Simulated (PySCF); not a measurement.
C6H9GaO2.
SMILES with atom numbers: `[CH:1]1=[CH:2][O:3][Ga@@H-:4]([CH:5]2[CH2:6][CH2:7]2)[O+:8]=[CH:9]1`

NICS = −σ at a ghost point: NICS(0) at the centroid of the ring atoms, NICS(1) 1 Å to either side along the normal of their mean plane, zz for the tensor component along that normal. Level: GIAO PBE0/pcSseg-1 (PySCF, non-relativistic, gas phase) on the PBE0-D3(BJ)/def2-SVP geometry, one conformer. Spin–orbit coupling is left out although an atom past zinc is present.

Rings: 1. C1–C2–O3–Ga4–O8–C9; 2. C5–C6–C7.

| set | NICS(0) | NICS(1), two faces | NICS(1)zz, two faces |
| --- | --- | --- | --- |
| P | 3.4 | 0.2 / 0.4 | 3.5 / 4.3 |
| Q | -43.9 | -8.9 / -8.1 | -24.8 / -24.6 |

**Question.** Which set (ppm) belongs to which ring?

**Answer.** P = 1, Q = 2.
- 1 (6-membered ring with Ga and 2 O; formal bonds 2 double, 4 single): mean NICS(1)zz 3.9 ppm, deshielded. Ga4 has four or more neighbours; no verdict on aromaticity is drawn.
- 2 (3-membered carbocycle; formal bonds all single): mean NICS(1)zz -24.7 ppm, shielded. C5, C6, C7 have four or more neighbours; no verdict on aromaticity is drawn.

**Question.** How do the rings differ in shape?

**Answer.** 
```json
{"ring": "1", "bond lengths (Å)": "1.400, 1.261, 1.974, 1.972, 1.264, 1.398", "rms pucker (Å)": "0.04", "HOMA": "–", "nearest outside atom to a NICS(1) probe (Å)": "hydrogen 1.84"}
{"ring": "2", "bond lengths (Å)": "1.510, 1.493, 1.513", "rms pucker (Å)": "0.00", "HOMA": "–", "nearest outside atom to a NICS(1) probe (Å)": "hydrogen 1.40"}
```

On one thread of an Arm Neoverse V1, no GPU, shared host, this took 45 s and 1.1 GiB of memory at its peak. This is the whole shielding run at PBE0/pcSseg-1, SCF included.

Shape of the structure used: `[CH:1]1=[CH:2][O:3][Ga@@H-:4]([CH:5]2[CH2:6][CH2:7]2)[O+:8]=[CH:9]1`: O3–Ga4–C5–C6 47°.
